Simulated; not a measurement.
U I, configuration [Rn] 5f3 6d2 7s1 (not the ground configuration).

Method: scalar-relativistic Kohn-Sham, LDA (Slater exchange, Perdew-Wang correlation), spin-unpolarised, spherical densities, finite nucleus; Fermi nuclear charge, rms radius 5.8571 fm; computed with a radial shooting solver on a logarithmic mesh with Libxc functionals.

Energy parts (Ry):
part                        energy
total                  -55894.8705
kinetic                 65619.8286
electron-nucleus      -141423.7002
Hartree                 20824.7581
exchange-correlation     -915.7570

Orbitals (lengths in bohr, moments of r in powers of bohr; <r^-3> diverges for s and p1/2; r(max) is where P^2 peaks):
orbital,occ.,eigenvalue (Ry),r(max),<r^2>,<r^-3>
1s,2,-8513.597,0.008138,0.0002623,-
2s,2,-1592.113,0.04835,0.003918,-
2p,6,-1324.354,0.04128,0.003498,47450
3s,2,-401.9511,0.1368,0.02509,-
3p,6,-327.5764,0.1395,0.02687,11510
3d,10,-262.6803,0.1140,0.02237,1280
4s,2,-102.3149,0.3046,0.1159,-
4p,6,-77.99804,0.3255,0.1353,3026
4d,10,-53.42951,0.3286,0.1476,306.7
4f,14,-27.36882,0.2852,0.1473,68.47
5s,2,-22.71757,0.6329,0.4971,-
5p,6,-15.17132,0.7033,0.6330,719.5
5d,10,-7.21965,0.7966,0.8860,59.16
5f,3,-0.19979,1.063,2.960,5.374
6s,2,-3.46578,1.347,2.419,-
6p,6,-1.66141,1.613,3.760,114.6
6d,2,-0.14918,2.462,14.17,3.322
7s,1,-0.30104,3.499,19.23,-

The highest occupied level is 6d at -2.030 eV. Summed over all electrons, <r^2> = 102.6 bohr^2, which gives a Langevin (diamagnetic) susceptibility term of -81.2 x 10^-6 cm^3/mol. The density falls to 0.001 e/bohr^3 at r = 5.25 bohr. The electron density at the nucleus is 6.736e+06 e/bohr^3 (large components only).

Cost: the calculation behind this took 0.21 s of wall time on one thread of Intel Xeon Platinum 8488C. The host was shared, so the time is rough.
